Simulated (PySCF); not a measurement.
Method: ωB97X-D3(BJ)/def2-TZVP // B3LYP-D3(BJ)/def2-TZVP in PySCF.

```python
import json, numpy as np
from pyscf import gto, dft
from fastk import lowrank_exchange
atoms = """
Ge     0.000689     0.000708     0.361791
H     -0.299317     1.434752    -0.122840
H     -1.093424    -0.976742    -0.116600
H      1.392051    -0.458717    -0.122350
"""
def scf(charge, spin, dm0=None):
    mol = gto.M(atom=atoms, basis='def2-tzvp', ecp={}, charge=charge, spin=spin, verbose=4, max_memory=3780)
    mf = dft.KS(mol, xc='wb97x-d3bj').density_fit(auxbasis="def2-universal-jkfit")
    mf.grids.level = 3
    mf.conv_tol = 1e-8
    mf.max_cycle = 60
    mf.kernel(dm0)
    if not mf.converged:
        mf = mf.newton().run(mf.mo_coeff, mf.mo_occ).undo_soscf()
    return mf
mf = scf(0, 1)
lowrank_exchange(mf)  # same exchange matrices as the stock routine, built faster for response steps
mo, _, stable, _ = mf.stability(return_status=True)
if not stable:
    mf.kernel(mf.make_rdm1(mo, mf.mo_occ))
e, occ = np.ravel(mf.mo_energy), np.ravel(mf.mo_occ)
ev = 27.211386245988
occupied, empty = np.sort(e[occ > 0]) * ev, np.sort(e[occ == 0]) * ev
print("highest occupied levels (eV):", np.round(occupied[-6:], 3))
print("lowest empty levels (eV):", np.round(empty[:6], 3))
res = dict(converged=bool(mf.converged), energy=mf.e_tot, dispersion=float(mf.get_dispersion()) if mf.do_disp() else 0.0, nlc=bool(mf.do_nlc()), nao=mf.mol.nao, cycles=mf.cycles,
           occupied=occupied[-8:].tolist(), empty=empty[:8].tolist(), dipole=mf.dip_moment().tolist(), s2=float(mf.spin_square()[0]),
           mulliken=mf.mulliken_pop(verbose=3)[1].tolist(), meta_lowdin=mf.mulliken_meta(verbose=3)[1].tolist())
res["spin_pop"] = mf.mulliken_spin_pop(verbose=3)[1].tolist()
json.dump(res, open("result.json", "w"))
```

Output (fastk is a local helper that only speeds up exchange builds; the second block of atomic charges is the meta-Löwdin one):

```
nuclear repulsion = 33.5453450992197
number of shells = 28
number of NR pGTOs = 124
number of NR cGTOs = 66
basis = def2-tzvp
ecp = {}

******** <class 'pyscf.df.df_jk.DFUKS'> ********
method = DFUKS
initial guess = minao
damping factor = 0
level_shift factor = 0
DIIS = <class 'pyscf.scf.diis.CDIIS'>
diis_start_cycle = 1
diis_space = 8
diis_damp = 0
SCF conv_tol = 1e-08
SCF conv_tol_grad = None
SCF max_cycles = 60
direct_scf = False
number electrons alpha = 18  beta = 17
XC library pyscf.dft.libxc version 7.1.2
    S. Lehtola, C. Steigemann, M. J. T. Oliveira, and M. A. L. Marques,  SoftwareX 7, 1–5 (2018)
XC functionals = wb97x-d3bj
    N. Mardirossian and M. Head-Gordon,  Phys. Chem. Chem. Phys. 16, 9904–9924 (2014)
radial grids:
    Treutler-Ahlrichs [JCP 102, 346 (1995); DOI:10.1063/1.469408] (M4) radial grids

becke partition: Becke, JCP 88, 2547 (1988); DOI:10.1063/1.454033
grids dens level: 3
symmetrized grids: False
small_rho_cutoff = 0
tot grids = 50064
******** <class 'pyscf.df.df.DF'> ********
auxbasis = def2-universal-jkfit
Create RSH-DF object <pyscf.df.df.DF object at 0x6973e286b10> for omega=0.3
******** <class 'pyscf.df.df.DF'> ********
auxbasis = auxmol.basis = def2-universal-jkfit
Calc dispersion correction with DFTD3.
Parameters: xc=wb97x, version=d3bj, atm=False
init E= -2077.83733853037
  alpha nocc = 18  HOMO = -0.153277391178103  LUMO = 0.0711918877199809
  beta  nocc = 17  HOMO = -0.38827859828148  LUMO = -0.153277391178103

WARN: HOMO -0.153277391178103 >= LUMO -0.153277391178103

cycle= 1 E= -2078.67466000384  delta_E= -0.837  |g|= 0.405  |ddm|= 1.05
  alpha nocc = 18  HOMO = -0.332790641145109  LUMO = 0.0959251273523041
  beta  nocc = 17  HOMO = -0.464583973488689  LUMO = -0.0640166001566334
  HOMO = -0.332790641145  LUMO = -0.0640166001566  gap/eV = 7.31371
cycle= 2 E= -2078.68059600292  delta_E= -0.00594  |g|= 0.41  |ddm|= 0.336
  alpha nocc = 18  HOMO = -0.314270298743189  LUMO = 0.108029477199238
  beta  nocc = 17  HOMO = -0.450103230434975  LUMO = -0.042626240418862
  HOMO = -0.314270298743  LUMO = -0.0426262404189  gap/eV = 7.39181
cycle= 3 E= -2078.70211786994  delta_E= -0.0215  |g|= 0.0126  |ddm|= 0.14
  alpha nocc = 18  HOMO = -0.310678748399918  LUMO = 0.112729897298249
  beta  nocc = 17  HOMO = -0.445354020737318  LUMO = -0.0336714353515077
  HOMO = -0.3106787484  LUMO = -0.0336714353515  gap/eV = 7.53775
cycle= 4 E= -2078.7023767164  delta_E= -0.000259  |g|= 0.00477  |ddm|= 0.0338
  alpha nocc = 18  HOMO = -0.312697940241105  LUMO = 0.112326019458116
  beta  nocc = 17  HOMO = -0.446443463564712  LUMO = -0.0343959726659246
  HOMO = -0.312697940241  LUMO = -0.0343959726659  gap/eV = 7.57298
cycle= 5 E= -2078.70240120633  delta_E= -2.45e-05  |g|= 0.00114  |ddm|= 0.012
  alpha nocc = 18  HOMO = -0.312784541694478  LUMO = 0.112264242251886
  beta  nocc = 17  HOMO = -0.446585136451976  LUMO = -0.0341669324850091
  HOMO = -0.312784541694  LUMO = -0.034166932485  gap/eV = 7.58157
cycle= 6 E= -2078.70240370271  delta_E= -2.5e-06  |g|= 0.000283  |ddm|= 0.00404
  alpha nocc = 18  HOMO = -0.31282455663266  LUMO = 0.112266160397168
  beta  nocc = 17  HOMO = -0.446595439482722  LUMO = -0.0341432336009015
  HOMO = -0.312824556633  LUMO = -0.0341432336009  gap/eV = 7.58331
cycle= 7 E= -2078.70240389572  delta_E= -1.93e-07  |g|= 7.62e-05  |ddm|= 0.00103
  alpha nocc = 18  HOMO = -0.3128127942432  LUMO = 0.112258344265022
  beta  nocc = 17  HOMO = -0.446608893986657  LUMO = -0.0341373312409186
  HOMO = -0.312812794243  LUMO = -0.0341373312409  gap/eV = 7.58315
cycle= 8 E= -2078.70240390995  delta_E= -1.42e-08  |g|= 2.47e-05  |ddm|= 0.000223
  alpha nocc = 18  HOMO = -0.312812803991422  LUMO = 0.112259932026397
  beta  nocc = 17  HOMO = -0.446610665093691  LUMO = -0.0341401392600211
  HOMO = -0.312812803991  LUMO = -0.03414013926  gap/eV = 7.58307
cycle= 9 E= -2078.70240391149  delta_E= -1.54e-09  |g|= 6.16e-06  |ddm|= 8.35e-05
  alpha nocc = 18  HOMO = -0.312813014224039  LUMO = 0.112259749539218
  beta  nocc = 17  HOMO = -0.446611532445042  LUMO = -0.034140362422125
  HOMO = -0.312813014224  LUMO = -0.0341403624221  gap/eV = 7.58307
Extra cycle  E= -2078.70240391157  delta_E= -8.32e-11  |g|= 3.18e-06  |ddm|= 1.45e-05
converged SCF energy = -2078.70240391157  <S^2> = 0.75135891  2S+1 = 2.0013584
uhf_internal: lowest eigs of H = [0.35800422 0.35802951 0.41570512]
<class 'pyscf.df.df_jk.DFUKS'> wavefunction is stable in the internal stability analysis
highest occupied levels (eV): [-17.815 -12.373 -12.373 -12.153 -12.153  -8.512]
lowest empty levels (eV): [-0.929  2.922  3.055  3.369  3.369  3.651]
Calc dispersion correction with DFTD3.
Parameters: xc=wb97x, version=d3bj, atm=False
Dipole moment(X, Y, Z, Debye):  0.00012,  0.00012,  0.06322
 ** Mulliken atomic charges   ( Nelec_alpha | Nelec_beta ) **
charge of  0Ge =     -0.03496  (    16.47014     15.56482 )
charge of  1H =      0.01165  (     0.50995      0.47839 )
charge of  2H =      0.01165  (     0.50995      0.47839 )
charge of  3H =      0.01165  (     0.50995      0.47839 )
 ** Mulliken pop alpha/beta on meta-lowdin orthogonal AOs **
 ** Mulliken atomic charges   ( Nelec_alpha | Nelec_beta ) **
charge of  0Ge =      0.15473  (    16.39449     15.45077 )
charge of  1H =     -0.05158  (     0.53517      0.51641 )
charge of  2H =     -0.05158  (     0.53517      0.51641 )
charge of  3H =     -0.05158  (     0.53517      0.51641 )
 ** Mulliken Spin Density (per atom)  **
spin density of  0 Ge =      0.90531
spin density of  1 H =      0.03156
spin density of  2 H =      0.03156
spin density of  3 H =      0.03156
```

Cost: very roughly 16 core-seconds.
